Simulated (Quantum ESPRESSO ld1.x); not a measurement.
The run below uses ld1.x (Quantum ESPRESSO 7.5).

```
 &input
    zed=97.0,
    iswitch=1,
    rel=2,
    dft='RXC-VWN',
    config='[Rn] 5f7',
    rel_dist='energy',
    verbosity='high',
    lsmall=.true.,
    prefix='ld1',
    max_out_wfc=37,
    file_charge='ld1.rho',
 /
```

Command: `OMP_NUM_THREADS=1 ld1.x < ld1.in > ld1.out`

It prints (banner and zero overlaps left out):

```
     Program LD1 v.7.5 starts

     --------------------------- All-electron run ----------------------------

     dirac relativistic calculation

     atomic number is 97.00
     dft =RXC-VWN   lsd =0 sic =0 latt =0  beta=0.20 tr2=1.0E-14
     Exchange-correlation= RXC-VWN
                           (   3   2   0   0   0   0   0)
     mesh =2149 r(mesh) = 100.41273 a.u. xmin = -8.00 dx = 0.00800
     1 Ry =  13.60569312 eV, c = 137.03599908

     n l j   nl                  e(Ry)          e(Ha)          e(eV)
     Spin orbit split results
     1 0 0.5 1S 1( 2.00)   -9626.781314908   -4813.390657454-130979.0323328
     2 0 0.5 2S 1( 2.00)   -1839.035758971    -919.517879485 -25021.3561788
     2 1 0.5 2P 1( 2.00)   -1775.942598671    -887.971299336 -24162.9300016
     2 1 1.5 2P 1( 4.00)   -1414.418968015    -707.209484007 -19244.1504262
     3 0 0.5 3S 1( 2.00)    -474.847748664    -237.423874332  -6460.6327485
     3 1 0.5 3P 1( 2.00)    -446.325563784    -223.162781892  -6072.5686538
     3 1 1.5 3P 1( 4.00)    -361.730227605    -180.865113802  -4921.5904701
     4 0 0.5 4S 1( 2.00)    -127.085146148     -63.542573074  -1729.0814990
     4 1 0.5 4P 1( 2.00)    -114.055955993     -57.027977997  -1551.8103361
     4 1 1.5 4P 1( 4.00)     -91.372962030     -45.686481015  -1243.1924811
     3 2 1.5 3D 1( 4.00)    -317.884715676    -158.942357838  -4325.0418900
     3 2 2.5 3D 1( 6.00)    -301.169104556    -150.584552278  -4097.6144147
     5 0 0.5 5S 1( 2.00)     -31.452271078     -15.726135539   -427.9299483
     5 1 0.5 5P 1( 2.00)     -26.181434027     -13.090717013   -356.2165569
     5 1 1.5 5P 1( 4.00)     -20.421019410     -10.210509705   -277.8421234
     4 2 1.5 4D 1( 4.00)     -71.007074549     -35.503537275   -966.1004659
     4 2 2.5 4D 1( 6.00)     -66.895705295     -33.447852648   -910.1624375
     6 0 0.5 6S 1( 2.00)      -7.112150600      -3.556075300    -96.7657385
     5 2 1.5 5D 1( 4.00)     -12.751073079      -6.375536540   -173.4871873
     5 2 2.5 5D 1( 6.00)     -11.884490619      -5.942245309   -161.6967323
     4 3 2.5 4F 1( 6.00)     -39.931847842     -19.965923921   -543.3004676
     4 3 3.5 4F 1( 8.00)     -38.807770421     -19.403885211   -528.0066151
     6 1 0.5 6P 1( 2.00)      -5.498699252      -2.749349626    -74.8136146
     6 1 1.5 6P 1( 4.00)      -4.482224905      -2.241112452    -60.9837766
     5 3 2.5 5F 1( 6.00)      -3.547890564      -1.773945282    -48.2715102
     5 3 3.5 5F 1( 1.00)      -3.424146555      -1.712073278    -46.5878872
     Averaged results
     1 0     1S 1( 2.00)   -9626.781314908   -4813.390657454-130979.0323328
     2 0     2S 1( 2.00)   -1839.035758971    -919.517879485 -25021.3561788
     2 1     2P 1( 6.00)   -1534.926844900    -767.463422450 -20883.7436180
     3 0     3S 1( 2.00)    -474.847748664    -237.423874332  -6460.6327485
     3 1     3P 1( 6.00)    -389.928672998    -194.964336499  -5305.2498647
     4 0     4S 1( 2.00)    -127.085146148     -63.542573074  -1729.0814990
     4 1     4P 1( 6.00)     -98.933960018     -49.466980009  -1346.0650994
     3 2     3D 1(10.00)    -307.855349004    -153.927674502  -4188.5854048
     5 0     5S 1( 2.00)     -31.452271078     -15.726135539   -427.9299483
     5 1     5P 1( 6.00)     -22.341157616     -11.170578808   -303.9669345
     4 2     4D 1(10.00)     -68.540252997     -34.270126498   -932.5376488
     6 0     6S 1( 2.00)      -7.112150600      -3.556075300    -96.7657385
     5 2     5D 1(10.00)     -12.231123603      -6.115561802   -166.4129143
     4 3     4F 1(14.00)     -39.289517888     -19.644758944   -534.5611233
     6 1     6P 1( 6.00)      -4.821049687      -2.410524844    -65.5937226
     5 3     5F 1( 7.00)      -3.477179702      -1.738589851    -47.3094400

     final scf error:  8.7E-15 reached in  32 iterations

     Etot =  -64255.040157 Ry,  -32127.520078 Ha, -874234.357981 eV

     Ekin =   81063.307978 Ry,   40531.653989 Ha, 1102922.491878 eV
     Encl = -167953.382204 Ry,  -83976.691102 Ha,-2285122.177232 eV
     Eh   =   23490.704930 Ry,   11745.352465 Ha,  319607.322520 eV
     Exc  =    -855.670861 Ry,    -427.835430 Ha,  -11641.995148 eV
```

Run on one thread of a shared host, so times are rough (Intel(R) Xeon(R) Processor @ 2.60GHz): 0.77 s of CPU time, 0.8 s wall, 32 iterations on 2149 mesh points.
